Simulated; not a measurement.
Someone proposes this structure and relaxes it. C2H4F2Si2 (intended: SMILES F[SiH2]C1=C[Si@@H]1F), H7 moved onto C4.

```xyz
10

F      2.7241     0.6237    -1.2453
Si     2.0463    -0.4499    -0.1359
C      0.2506    -0.0891     0.0459
C     -0.7790     0.8646     0.4190
Si    -1.3687    -0.6747    -0.0973
F     -1.6643    -1.7851     1.1365
H     -1.2969     0.9748    -0.5679
H      2.7095    -0.2949     1.1671
H     -1.0232     1.8556     0.7847
H     -1.5983    -1.0249    -1.5067
```
Charge 0, spin multiplicity 1.

Task: What does the optimisation end at, by PBE0/def2-TZVP, restricted as run?

Result: After 17 energy evaluations the energy has fallen by 95.5 kcal/mol and it keeps the bonding that the shown geometry already has, which is not the intended one, SMILES F/[SiH]=C1\C[Si@@H]1F. The end point (C1): minimum.

Final geometry:
```xyz
10

F      3.0451     1.1305    -0.1937
Si     1.9487    -0.0049    -0.0064
C      0.2902     0.1548    -0.0031
C     -1.0023     0.9645    -0.1457
Si    -1.1934    -0.8414     0.0820
F     -1.7254    -1.4238     1.4685
H     -1.1732     1.4480    -1.1062
H      2.6517    -1.2793     0.1940
H     -1.2321     1.6256     0.6895
H     -1.6090    -1.7740    -0.9786
```

Another start of this set ends 23.5 kcal/mol lower at this level (F[SiH2]C#C[SiH2]F; C2). Bonds are judged by distance (1.2 times the sum of covalent radii, 1.32 for bridging hydrogen, 1.5 where pieces are held stiffly; atoms across a flat four-ring of two O, N, S or halogen bridges, and doubly bridged s-block atoms, are not joined).
